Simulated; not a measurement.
Charge is removed step by step from the 6d up level of neutral rutherfordium, starting from [Rn] 5f14 6d(up 2, down 0) 7s2. Calculated with a radial shooting solver on a logarithmic mesh with Libxc functionals: scalar-relativistic Kohn-Sham, PBE, spin-polarised, spherical densities, finite nucleus; Fermi nuclear charge, rms radius 5.95 fm (estimated from 0.836 A^(1/3) + 0.57 fm).

removed (e),E - E(0) (eV),eigenvalue (eV),E minus straight line (eV)
0,0.000,-2.505,0.000
0.1,0.282,-3.134,-0.312
0.2,0.628,-3.786,-0.559
0.3,1.040,-4.459,-0.740
0.4,1.521,-5.151,-0.854
0.5,2.071,-5.862,-0.897
0.6,2.694,-6.590,-0.868
0.7,3.390,-7.334,-0.765
0.8,4.161,-8.095,-0.587
0.9,5.009,-8.871,-0.333
1,5.936,-9.660,0.000

Removing the whole electron costs 5.936 eV by Delta-SCF, against 2.505 eV from minus the eigenvalue at the starting occupation. Slater's transition state (half an electron removed) gives 5.862 eV. Integrating minus the eigenvalue over the occupation (Janak's theorem) gives 5.935 eV. In this scalar-relativistic scheme the density is built from large components alone, so the theorem holds only approximately. The mean slope of the eigenvalue, de/dn, is 7.16 eV per electron. Ionisation energy of Rf in the NIST Atomic Spectra Database: 6.02 eV (theoretical).

Beside tabulated values, note that scalar-relativistic runs lack spin-orbit coupling.

Timing: 11 timed runs behind this took 0.4 to 0.41 s of wall time each (median 0.41 s), on one thread (processor not recorded).
